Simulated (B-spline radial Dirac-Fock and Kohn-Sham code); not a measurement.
## The Bh atom: differential elastic cross section for electrons at 200 eV

Method: relativistic (Dirac) partial waves in the static field of the Dirac-Fock atom with Furness-McCarthy exchange, without polarisation or absorption potentials. Computed with a radial finite-basis atomic code. Below a few hundred eV the neglected polarisation potential matters, most of all at small angles.

```
θ (°)  dσ/dΩ (a₀²/sr)  Sherman function
    0            94.6             0.000
    1            93.7             0.001
    2            91.1             0.001
    3            87.0             0.002
    5            75.0             0.004
    7            60.2             0.006
   10            38.1             0.009
   15            12.8             0.012
   20            2.79            -0.019
   25           0.580            -0.308
   30           0.580            -0.308
   40           0.627             0.070
   50           0.378             0.553
   60           0.239             0.548
   70           0.135            -0.543
   80           0.507            -0.401
   90            1.05            -0.167
  100           0.837            -0.072
  110           0.176             0.176
  120           0.224             0.259
  130           0.776             0.057
  140           0.600             0.022
  150          0.0652            -0.410
  160            1.04            -0.056
  170            3.57            -0.014
  180            5.00             0.000
```

The total elastic cross section is 16.7 a₀², the first transport cross section 8.02 a₀² and the second, weighted with (3/2) sin²θ, 6.88 a₀². The mean deflection is ⟨1 − cos θ⟩ = 0.479, and 25 % of the collisions scatter beyond 90°.

On this grid of angles the cross section has minima near 30°, 70°, 110°, 150°, from interference among the few low partial waves with large phase shifts.
